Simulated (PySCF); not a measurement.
C₂H₆BClF₂O, singlet, geometry from GFN2-xTB; PySCF with CASSCF(2,4)/STO-3G.

Starting point, a job that works:

PySCF was given this input:
```python
from pyscf import gto, scf, mcscf
import numpy

mol = gto.Mole()
mol.atom = '''
    B     0.298394    0.572394    0.395835
    F     1.535392    0.986694    0.075678
    F     0.026408    0.643604    1.709326
    Cl   -1.017407    1.200501   -0.687645
    C     0.760831   -1.403053   -1.226378
    O     0.365097   -1.088430    0.108650
    C    -0.830644   -1.764898    0.496577
    H    -0.002008   -1.085863   -1.941776
    H     1.688867   -0.869454   -1.421502
    H     0.926693   -2.478725   -1.296738
    H    -0.662502   -2.840052    0.423748
    H    -1.668832   -1.464841   -0.137247
    H    -1.036370   -1.489078    1.528880
'''
mol.basis = 'sto-3g'
mol.charge = 0
mol.spin = 0
mol.verbose = 4
mol.build()

mf = scf.RHF(mol)
mf.kernel()
mc = mcscf.CASSCF(mf, 4, 2)
mc.fix_spin_(ss=0.0)
mc.kernel()
occ = numpy.linalg.eigvalsh(mc.fcisolver.make_rdm1(mc.ci, mc.ncas, mc.nelecas))[::-1]
ss = mc.fcisolver.spin_square(mc.ci, mc.ncas, mc.nelecas)[0]
print('natural occupations', occ.round(4), ' <S^2>', round(ss, 4))
```

It converges to -827.37413 Eh.

Edit:
```diff
 mf.kernel()
-mc = mcscf.CASSCF(mf, 4, 2)
+mc = mcscf.CASSCF(mf, 46, 2)
 mc.fix_spin_(ss=0.0)
```

Question: What happens when this is run?

Answer: The active space reaches past the basis. The run stops with an error: `AssertionError`.

Edit:
```diff
 mf.kernel()
-mc = mcscf.CASSCF(mf, 4, 2)
+mc = mcscf.CASSCF(mf, 2, 4)
 mc.fix_spin_(ss=0.0)
```

Question: Predict the outcome of the edited job.

Answer: The numbers of orbitals and electrons are swapped; PySCF takes orbitals first. The run ends without an error, but with the wrong result: -827.36088 Eh against -827.37413 Eh for the correct input (8.32 kcal/mol).
